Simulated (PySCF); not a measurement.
Compound: C₄H₉FSi.
Z-matrix (Å and degrees, GFN2-xTB geometry), rows numbered from 1:
```
C 
C   1  1.5198
C   2  1.5467  1  111.77
Si  3  1.9122  2   91.88  1  -101.36
C   2  1.5464  1  111.83  3  -108.97
F   5  1.3835  2  114.33  1   -21.40
H   1  1.0883  2  110.27  3   -66.27
H   1  1.0882  2  110.18  3    53.88
H   1  1.0880  2  110.57  3   173.56
H   2  1.0936  1  109.19  3   125.81
H   3  1.0889  2  111.65  1   142.20
H   3  1.0874  2  113.09  1    21.02
H   4  1.4592  3  116.05  2    96.76
H   4  1.4609  3  118.44  2  -124.89
H   5  1.0950  2  111.91  1  -140.91
```

NICS is the negative of the GIAO shielding at a point without a nucleus: at the ring centre (0) and 1 Å above and below it (1); zz is the component along the ring normal. Level: GIAO PBE0/pcSseg-1 (PySCF, non-relativistic, gas phase) on the GFN2-xTB geometry, one conformer.

Ring bond lengths (Å), with Mayer bond orders in brackets: C2–C3 1.547 (0.96), C3–Si4 1.912 (0.95), Si4–C5 1.929 (0.90), C5–C2 1.546 (0.94).

What do the NICS probes read (ppm)?

```tsv
ring	type	NICS(0)	NICS(1), two faces	NICS(1)zz, two faces	rms pucker (Å)	centre to ring atoms, mean (Å)
C2–C3–Si4–C5	4-membered ring with Si; formal bonds all single	-1.8	-3.0 / -0.7	0.3 / 4.6	0.11	1.22
```

What do they say, and how far can they be read as aromaticity?

- C2–C3–Si4–C5: mean NICS(1)zz 2.4 ppm, near zero. C2, C3, Si4, C5 have four or more neighbours; no verdict on aromaticity is drawn. The two faces differ by 4.3 ppm, so no symmetry operation interchanges them.

What are the shieldings of the ring atoms and their hydrogens in the same run (means over atoms taken as equivalent)?

| atoms | environment | σ isotropic (ppm) | principal values of the symmetric part, first atom (ppm) |
| --- | --- | --- | --- |
| C2 | four-membered-ring carbon | 146.4 | 127.9, 145.3, 166.1 |
| C3 | sp3 carbon bound to silicon | 176.5 | 153.1, 172.6, 204.0 |
| Si4 | SiH2 silicon | 376.7 | 345.2, 354.9, 430.0 |
| C5 | sp3 C–F carbon | 95.4 | 53.9, 80.0, 152.4 |
| H10 | methine hydrogen | 28.73 | 25.4, 26.7, 34.1 |
| H11 | methylene hydrogen | 30.40 | 26.7, 27.3, 37.2 |
| H12 | methylene hydrogen | 30.97 | 26.8, 28.9, 37.2 |
| H13 | Si–H hydrogen | 26.79 | 24.0, 25.2, 31.2 |
| H14 | Si–H hydrogen | 26.92 | 23.9, 24.5, 32.3 |
| H15 | methine hydrogen | 26.29 | 22.9, 27.0, 28.9 |

Timing: the PBE0/pcSseg-1 NMR shielding run behind this (15 atoms in its input) took 22 s of wall time on one thread of Arm Neoverse V1, with a peak memory of 0.73 GiB. The host was shared with other jobs.
